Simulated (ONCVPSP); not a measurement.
**lead: ONCV pseudisation with PBE, scalar-relativistic reference atom.**

The input file (ONCVPSP 4.0.1):

```
# ATOM AND REFERENCE CONFIGURATION
# atsym  z   nc   nv     iexc    psfile
  Pb 82.00   13    2        4      upf
#
#   n    l    f
    1    0    2.00
    2    0    2.00
    2    1    6.00
    3    0    2.00
    3    1    6.00
    3    2   10.00
    4    0    2.00
    4    1    6.00
    4    2   10.00
    4    3   14.00
    5    0    2.00
    5    1    6.00
    5    2   10.00
    6    0    2.00
    6    1    0.50
#
# PSEUDOPOTENTIAL AND OPTIMIZATION
# lmax
    2
#
#   l,   rc,      ep,       ncon, nbas, qcut
    0    2.05    0.00    4    7    3.50
    1    2.05    0.00    4    7    3.60
    2    2.25    0.22    4    7    4.10
#
# LOCAL POTENTIAL
# lloc, lpopt,  rc(5),   dvloc0
    1    5    2.05    0.00
#
# VANDERBILT-KLEINMAN-BYLANDER PROJECTORs
# l, nproj, debl
    0    2    1.00
    1    0    3.00
    2    2    1.60
#
# MODEL CORE CHARGE
# icmod, fcfact, rcfact
    3    1.50    1.10
#
# LOG DERIVATIVE ANALYSIS
# epsh1, epsh2, depsh
   -2.00    5.00    0.02
#
# OUTPUT GRID
# rlmax, drl
    6.00    0.01
#
# TEST CONFIGURATIONS
# ncnf
    4
# nvcnf
#   n    l    f
    2
    6    0    2.00
    6    1    2.00
#
    2
    6    0    2.00
    6    1    1.00
#
    2
    6    0    2.00
    6    1    0.00
#
    2
    6    0    0.00
    6    1    4.00
#
```

Command:

```bash
oncvpsp.x < Pb.dat > Pb.out
```

The program printed (shortened: citation, most of the input echo, consistency checks and plot data are left out):

```
ONCVPSP  (Optimized Norm-Conservinng Vanderbilt PSeudopotential)
scalar-relativistic version 4.0.1

#   n    l    f        energy (Ha)
    1    0    2.00    -3.2394818E+03
    2    0    2.00    -5.7977430E+02
    2    1    6.00    -4.9726822E+02
    3    0    2.00    -1.3951450E+02
    3    1    6.00    -1.1586313E+02
    3    2   10.00    -9.1769855E+01
    4    0    2.00    -3.1931622E+01
    4    1    6.00    -2.4182627E+01
    4    2   10.00    -1.5221602E+01
    4    3   14.00    -5.3285900E+00
    5    0    2.00    -5.7422284E+00
    5    1    6.00    -3.5989627E+00
    5    2   10.00    -1.2205616E+00
    6    0    2.00    -8.5376974E-01
    6    1    0.50    -4.9314245E-01

Reference configufation results
  iterations    22
  all-electron total energy (Ha)   -2.08814524D+04

Begin loop to  construct optimized pseudo wave functions
and semi-local pseudopoentials for all angular momenta

   Wellstate for l =  0  n =  7
     eigenvalue =   0.1462
     asymptotic potential =   0.6462
     half-point radius =  3.7761

Calculating optimized projector #   1

 for l=   0

    Fraction of norm inside rc  0.455540
    Optimizing pswf for qcut=   3.50 a_B^-1,  ecut=   6.12 Ha
    Residual kinetic energy error=  1.87D-03 Ha
 ERROR pspot:  first pseudo wave function has node,          program will stop
 ERROR pspot: try changing psp parameters for this l
```

The run stopped because the optimised pseudo-wave of the first projector has a node, so the radial equation cannot be inverted for a potential.

The run took about 0.34 s on one core of a shared server CPU.
